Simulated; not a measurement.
The program was given this input:
Input:
```yaml
crystal:
  periodic: [false, false, false]
  atoms:
    - {symbol: O, position_ang: [0.06734955, 0.70545160, -0.04079075]}
    - {symbol: O, position_ang: [0.02832837, -0.59600105, -0.02035813]}
    - {symbol: H, position_ang: [-0.76542330, -0.87560443, 0.48919096]}
basis:
  gaussian:
    orbitals: 6-31G__.json
magnetization: {spin_polarized: true, initial_magnetization: 1}
correlation: {method: ccsd_t}
```
The basis file holds 6-31G** in the JSON format of the Basis Set Exchange.

Question: Give the SCF-reference <S^2> at the level CCSD(T)/6-31G**.

Answer: 0.759

Question: What is the computed T1 diagnostic (CCSD(T)/6-31G**)?

Answer: 0.032

Question: Estimate the MP2 correlation energy that CCSD(T)/6-31G** returns for this input.

Answer: -0.3323 Eh

Question: Give the total energy at the level CCSD(T)/6-31G**.

Answer: -150.535014 Ha

Question: Give the coupled-cluster correlation energy (without the perturbative part) at the level CCSD(T)/6-31G**.

Answer: -0.3514 Eh
